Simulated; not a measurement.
`[CH3][Ga-]([Cl])([Cl])[AsH3+]`, relaxed with RKS PBE-D4/def2-SVP from a rough embedded geometry. The force threshold is 0.03 eV/Å; the program also tests the step.

The species carries charge 0 and has multiplicity 1.

Start:

```xyz
11

C     1.668   -0.722   -0.096
Ga    0.024    0.057   -0.861
Cl    0.590    1.861   -1.938
Cl   -0.952   -1.286   -2.253
As   -1.568    0.615    0.915
H     2.114   -0.066    0.658
H     1.356   -1.673    0.484
H     2.342   -0.997   -0.859
H    -0.907    0.204    2.334
H    -1.796    2.168    0.924
H    -2.871   -0.161    0.692
```

Task: How much energy does the relaxation release, and in how many steps? (Best estimate.)

Result: Computed: 19.90 kcal/mol, in 7 steps.

Task: Which bonds change most? (An estimate is asked.)

Result: Computed: Ga2–As5 from 2.449 to 2.723 Å; As5–H9 from 1.619 to 1.531 Å; C1–H8 from 1.055 to 1.108 Å; C1–H7 from 1.158 to 1.107 Å.

Task: Give the relaxed structure. (Estimate.)

Result: Computed: 
```xyz
11

C     1.798   -0.829   -0.109
Ga    0.283   -0.026   -1.070
Cl    0.413    2.018   -1.859
Cl   -1.127   -1.280   -2.190
As   -1.500    0.612    0.887
H     2.233   -0.101    0.602
H     1.471   -1.735    0.436
H     2.576   -1.117   -0.843
H    -1.313    0.386    2.390
H    -1.940    2.070    0.975
H    -2.894    0.001    0.781
```
